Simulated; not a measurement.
One start relaxed at several levels (unnamed code in def2-TZVP; PBE unrestricted, r2SCAN unrestricted, B3LYP (VWN5) unrestricted, PBE0 unrestricted): [Cl5Si2]+, multiplicity 1.

```xyz
7

Cl     2.0105    -2.0510     0.1524
Si     1.3095    -0.2203     0.0096
Cl     2.5736     1.2379    -0.0453
Si    -1.0742     0.2272    -0.0064
Cl    -1.7318    -0.3464     1.7805
Cl    -1.2550     2.1006    -0.3934
Cl    -1.8326    -0.9480    -1.4972
```
Charge +1, spin multiplicity 1.

Bonds are judged by distance (1.2 times the sum of covalent radii, 1.32 for bridging hydrogen, 1.5 where pieces are held stiffly; atoms across a flat four-ring of two O, N, S or halogen bridges, and doubly bridged s-block atoms, are not joined).

```json
[
 {"level": "PBE", "first stationary point": "very flat minimum (lowest mode 5i cm⁻¹; its symmetry is not resolved)", "lowering from it (kcal/mol)": "0.0", "final structure": "same bonds", "point group": "C1", "Cl–Si bonds (Å)": "1.993 to 2.019", "Si–Si bonds (Å)": "2.404", "lowest mode (cm⁻¹)": "5i", "rough cost (core-s, shared machine)": "400"},
 {"level": "r2SCAN", "first stationary point": "very flat minimum (lowest mode 8i cm⁻¹; its symmetry is not resolved)", "lowering from it (kcal/mol)": "0.0", "final structure": "same bonds", "point group": "C1", "Cl–Si bonds (Å)": "1.976 to 2.008", "Si–Si bonds (Å)": "2.383", "lowest mode (cm⁻¹)": "8i", "rough cost (core-s, shared machine)": "1000"},
 {"level": "B3LYP (VWN5)", "first stationary point": "very flat minimum (lowest mode 5i cm⁻¹; its symmetry is not resolved)", "lowering from it (kcal/mol)": "0.0", "final structure": "same bonds", "point group": "C1", "Cl–Si bonds (Å)": "1.985 to 2.014", "Si–Si bonds (Å)": "2.413", "lowest mode (cm⁻¹)": "5i", "rough cost (core-s, shared machine)": "1000"},
 {"level": "PBE0", "first stationary point": "very flat minimum (lowest mode 2i cm⁻¹; its symmetry is not resolved)", "lowering from it (kcal/mol)": "0.0", "final structure": "same bonds", "point group": "C1", "Cl–Si bonds (Å)": "?", "Si–Si bonds (Å)": "?", "lowest mode (cm⁻¹)": "2i", "rough cost (core-s, shared machine)": "1000"}
]
```

**Question.** Estimate the withheld PBE0 entries.

**Answer.** 
- PBE0, Cl–Si bonds (Å): 1.972 to 2.002
- PBE0, Si–Si bonds (Å): 2.391

No other multiplicity that converged ends lower. At the end point <S²> = 0.00.
